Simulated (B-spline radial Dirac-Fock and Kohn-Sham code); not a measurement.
**Magnetic form factor of the 5d shell of U²²⁺**

System: U²²⁺, [Xe] 4f14 5d2.

Input file task.json (cfg lists n, l and occupation; rrms is the nuclear radius in fm):

```json
{"items": [{
  "Z": 92,
  "q": 22,
  "cfg": [[1, 0, 2], [2, 0, 2], [2, 1, 6], [3, 0, 2], [3, 1, 6], [3, 2, 10], [4, 0, 2], [4, 1, 6], [4, 2, 10], [4, 3, 14], [5, 0, 2], [5, 1, 6], [5, 2, 2]],
  "A": 238,
  "rrms": 5.8571,
  "do": ["scatter"],
  "s": [0.0, 0.05, 0.06, 0.08, 0.1, 0.13, 0.16, 0.21, 0.26, 0.33, 0.42, 0.53, 0.68, 0.86, 1.09, 1.37, 1.74, 2.21, 2.8, 3.54, 4.49, 5.69, 7.21],
  "pz": [0, 0.1, 0.14, 0.21, 0.3, 0.44, 0.64, 0.93, 1.3, 1.9, 2.8, 4.1, 5.9, 8.6, 12.0, 18.0, 26.0, 38.0, 55.0, 79.0, 120.0],
  "hv_scatter": [1000, 5000, 8047.8, 10000, 17479.3, 30000, 50000, 100000]
}]}
```

Run with: `python xray_run.py task.json out`

Method: relativistic Hartree-Fock (Dirac-Fock) wave functions, averaged over the configuration. Computed with a radial B-spline solver. ⟨j_K⟩ is the integral of the 5d radial density with the spherical Bessel function j_K(4πsr), s = sin θ/λ.

```
s (Å⁻¹)     ⟨j0⟩     ⟨j2⟩    ⟨j4⟩
      0   1.0000   0.0000  0.0000
   0.05   0.9877   0.0049  0.0000
   0.06   0.9823   0.0071  0.0000
   0.08   0.9687   0.0124  0.0001
    0.1   0.9515   0.0192  0.0001
   0.13   0.9192   0.0318  0.0004
   0.16   0.8798   0.0470  0.0008
   0.21   0.8006   0.0766  0.0023
   0.26   0.7084   0.1096  0.0051
   0.33   0.5673   0.1562  0.0119
   0.42   0.3848   0.2071  0.0266
   0.53   0.1924   0.2414  0.0528
   0.68   0.0246   0.2290  0.0945
   0.86  -0.0352   0.1514  0.1300
   1.09   0.0036   0.0438  0.1261
   1.37   0.0510  -0.0104  0.0694
```

Radial moments of the shell: ⟨r²⟩ = 0.6717, ⟨r⁴⟩ = 0.6290, ⟨r⁶⟩ = 0.7564 in powers of bohr.
